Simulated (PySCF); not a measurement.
# 4-ethynylanisole (SMILES C#Cc1ccc(OC)cc1)

Cartesian coordinates in Å; atom numbers follow the order of the lines, from 1:
```xyz
18

C    -4.671    0.080    0.520
C    -3.462    0.004    0.440
C    -2.040   -0.088    0.345
C    -1.240    1.063    0.361
C     0.146    0.982    0.269
C     0.764   -0.270    0.158
O     2.093   -0.455    0.063
C     2.937    0.662    0.073
C    -0.026   -1.430    0.141
C    -1.403   -1.339    0.233
H    -5.740    0.148    0.591
H    -1.718    2.041    0.447
H     0.735    1.899    0.284
H     3.962    0.283   -0.014
H     2.847    1.236    1.013
H     2.733    1.338   -0.776
H     0.475   -2.395    0.053
H    -2.011   -2.246    0.219
```

Method used: PySCF 2.14.0, TDDFT CAM-B3LYP/aug-cc-pVDZ excited states, vertical, gas phase. Geometry: PBE0-D3(BJ)/def2-SVP.

Q: Give the one- and two-photon strengths of the lowest singlets.

A: δ for parallel linear polarisation; σ at the peak of a Lorentzian of half width 0.1 eV, single beam; Ω is circular over linear.
```
state  E (eV)      f  photon λ (nm)  δ (au)  σ (GM)     Ω                                  main
   S1    4.89  0.039            508    12.1    0.11  1.26  HOMO→LUMO+3 0.68, HOMO−1→LUMO+1 0.17
   S2    5.07  0.414            489     158    1.49  0.71    HOMO→LUMO+1 0.79, HOMO→LUMO+3 0.10
   S3    5.57  0.013            445     6.8    0.08  1.50      HOMO→LUMO 0.74, HOMO→LUMO+2 0.14
   S4    5.75  0.000            431    0.14    0.00  1.50                    HOMO−2→LUMO+1 0.72
   S5    5.93  0.000            418    43.5    0.56  1.50  HOMO→LUMO+10 0.18, HOMO→LUMO+11 0.17
   S6    6.01  0.000            413     226    2.99  1.50      HOMO→LUMO+2 0.62, HOMO→LUMO 0.11
```

Among these, the strongest one-photon state is S2, the strongest two-photon state S6, with a dipole change of 2.5 D (relaxed, norm of the difference vector).

Run time: the PySCF run behind this (18 atoms in its input) needed 2.1 min on one thread of Arm Neoverse V1. The host was shared with other jobs.
